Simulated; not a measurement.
## Nudged elastic band run: H₂C₁₉

Input:

```yaml
crystal:
  lattice:
    - [7.398, 0.0, 0.0]
    - [-3.699, 6.406856, 0.0]
    - [0.0, 0.0, 12.0]
  atoms:
    - { symbol: C, position: [0.00056327, 0.00212937, 0.07901599] }
    - { symbol: C, position: [0.22371857, 0.11463803, 0.07411348] }
    - { symbol: C, position: [-0.00043323, 0.33878734, 0.0741183] }
    - { symbol: C, position: [0.22270927, 0.45128754, 0.07901273] }
    - { symbol: C, position: [0.00175897, 0.67189152, 0.07376099] }
    - { symbol: C, position: [0.22152587, 0.78152732, 0.07376237] }
    - { symbol: C, position: [0.33358412, 0.004771, 0.07420386] }
    - { symbol: C, position: [0.55682505, 0.11683437, 0.073752] }
    - { symbol: C, position: [0.33621589, 0.33777871, 0.07901786] }
    - { symbol: C, position: [0.55315823, 0.44369512, 0.08295938] }
    - { symbol: C, position: [0.32862628, 0.66822859, 0.08294118] }
    - { symbol: C, position: [0.55146778, 0.78688504, 0.11096341] }
    - { symbol: C, position: [0.67013172, 0.00971986, 0.08292605] }
    - { symbol: C, position: [0.88706642, 0.1156343, 0.07901186] }
    - { symbol: C, position: [0.6664518, 0.33659017, 0.07377138] }
    - { symbol: C, position: [0.88970129, 0.44864996, 0.07421011] }
    - { symbol: C, position: [0.67181979, 0.66654048, 0.11098212] }
    - { symbol: C, position: [0.89465391, 0.7851965, 0.08294493] }
    - { symbol: C, position: [0.6116272, 0.72671043, 0.2197833] }
    - { symbol: H, position: [0.73725729, 0.85235024, 0.26688468] }
    - { symbol: H, position: [0.48596743, 0.60105692, 0.26686341] }
basis:
  ecutwfc: 420.0
kpoints:
  mp_grid: { grid: [2, 2, 1] }
hamiltonian:
  xc: pbe
  dispersion: d3bj
scf:
  occupations: { method: gaussian, width: 0.02 }
  lower_state_search: "off"
neb:
  images: 5
  f_tol: 0.05
  initial_path: idpp
  max_iterations: 33
  optimiser: fire
  final_atoms:
    - { symbol: C, position: [0.00175897, 0.00522485, 0.07376099] }
    - { symbol: C, position: [0.22152587, 0.11486065, 0.07376237] }
    - { symbol: C, position: [0.00056327, 0.3354627, 0.07901599] }
    - { symbol: C, position: [0.22371857, 0.44797136, 0.07411348] }
    - { symbol: C, position: [-0.00043323, 0.67212067, 0.0741183] }
    - { symbol: C, position: [0.22270927, 0.78462087, 0.07901273] }
    - { symbol: C, position: [0.32862628, 0.00156192, 0.08294118] }
    - { symbol: C, position: [0.55146778, 0.12021837, 0.11096341] }
    - { symbol: C, position: [0.33358412, 0.33810433, 0.07420386] }
    - { symbol: C, position: [0.55682505, 0.4501677, 0.073752] }
    - { symbol: C, position: [0.33621589, 0.67111204, 0.07901786] }
    - { symbol: C, position: [0.55315823, 0.77702845, 0.08295938] }
    - { symbol: C, position: [0.67181979, -0.00012619, 0.11098212] }
    - { symbol: C, position: [0.89465391, 0.11852983, 0.08294493] }
    - { symbol: C, position: [0.67013172, 0.34305319, 0.08292605] }
    - { symbol: C, position: [0.88706642, 0.44896763, 0.07901186] }
    - { symbol: C, position: [0.6664518, 0.6699235, 0.07377138] }
    - { symbol: C, position: [0.88970129, 0.78198329, 0.07421011] }
    - { symbol: C, position: [0.6116272, 1.06004376, 0.2197833] }
    - { symbol: H, position: [0.73725729, 1.18568357, 0.26688468] }
    - { symbol: H, position: [0.48596743, 0.93439025, 0.26686341] }
  order_check: true
```

Launched with:

```bash
$ dft run input.yaml --threads 1 --pin off --max-ram 3072MiB --backend cpu --events-out ev --progress --plain --runs-dir out
```

Output, in part (warnings, iteration lines):

```
NEB end point (image 0): max|allowed force component| = 4.265e-3 eV/Å (the criterion of neb.relax_end_points is 1.000e-2)
NEB end point (image 6): max|allowed force component| = 4.248e-3 eV/Å (the criterion of neb.relax_end_points is 1.000e-2)
NEB iter   1: max|band force component| = 4.342e0 eV/Å  barrier→ = 3.7668 eV  barrier← = 3.7668 eV  Δτ_max = 0.0646 Å  (78 SCF iters)
NEB iter   2: max|band force component| = 2.342e0 eV/Å  barrier→ = 3.1440 eV  barrier← = 3.1440 eV  Δτ_max = 0.0945 Å  (65 SCF iters)
NEB iter   3: max|band force component| = 2.433e0 eV/Å  barrier→ = 2.9831 eV  barrier← = 2.9831 eV  Δτ_max = 0.0094 Å  (70 SCF iters)
NEB iter   4: max|band force component| = 1.852e0 eV/Å  barrier→ = 2.9061 eV  barrier← = 2.9061 eV  Δτ_max = 0.0168 Å  (48 SCF iters)
NEB iter   5: max|band force component| = 1.785e0 eV/Å  barrier→ = 2.8011 eV  barrier← = 2.8011 eV  Δτ_max = 0.0240 Å  (52 SCF iters)
NEB iter   6: max|band force component| = 1.656e0 eV/Å  barrier→ = 2.7198 eV  barrier← = 2.7198 eV  Δτ_max = 0.0286 Å  (54 SCF iters)
NEB iter   7: max|band force component| = 1.443e0 eV/Å  barrier→ = 2.6543 eV  barrier← = 2.6543 eV  Δτ_max = 0.0318 Å  (50 SCF iters)
NEB iter   8: max|band force component| = 1.868e0 eV/Å  barrier→ = 2.5700 eV  barrier← = 2.5700 eV  Δτ_max = 0.0353 Å  (48 SCF iters)
[... lines left out ...]
Error: SIGTERM received: cancelled by the caller after 1 completed SCF iterations
```

The run was cut off at its time limit. The band didn't meet its force threshold, so its energies are provisional: the largest band force was still 0.41 eV/Å, and over the last iterations the top moved between 1.52 and 1.61 eV. Limits of this set-up: coarse k mesh, slab without dipole correction.

Final band (atoms are numbered from 1 in the order of the input):

```json
{"image": "0", "path coordinate (Å)": "0.00", "energy (eV)": "0.00", "C12–C19 (Å)": "1.52", "C17–C19 (Å)": "1.52", "C8–C19 (Å)": "3.57"}
{"image": "1", "path coordinate (Å)": "0.91", "energy (eV)": "0.50", "C12–C19 (Å)": "1.51", "C17–C19 (Å)": "1.64", "C8–C19 (Å)": "3.32"}
{"image": "2", "path coordinate (Å)": "1.92", "energy (eV)": "1.52", "C12–C19 (Å)": "1.51", "C17–C19 (Å)": "2.47", "C8–C19 (Å)": "2.97"}
{"image": "3", "path coordinate (Å)": "3.02", "energy (eV)": "0.05", "C12–C19 (Å)": "1.51", "C17–C19 (Å)": "2.54", "C8–C19 (Å)": "2.54"}
{"image": "4", "path coordinate (Å)": "4.12", "energy (eV)": "1.52", "C12–C19 (Å)": "2.15", "C17–C19 (Å)": "2.97", "C8–C19 (Å)": "2.47"}
{"image": "5", "path coordinate (Å)": "5.13", "energy (eV)": "0.49", "C12–C19 (Å)": "2.41", "C17–C19 (Å)": "3.32", "C8–C19 (Å)": "1.64"}
{"image": "6", "path coordinate (Å)": "6.05", "energy (eV)": "0.00", "C12–C19 (Å)": "2.52", "C17–C19 (Å)": "3.57", "C8–C19 (Å)": "1.52"}
```

Time of the run: 18 min on 1 CPU thread of a shared host.
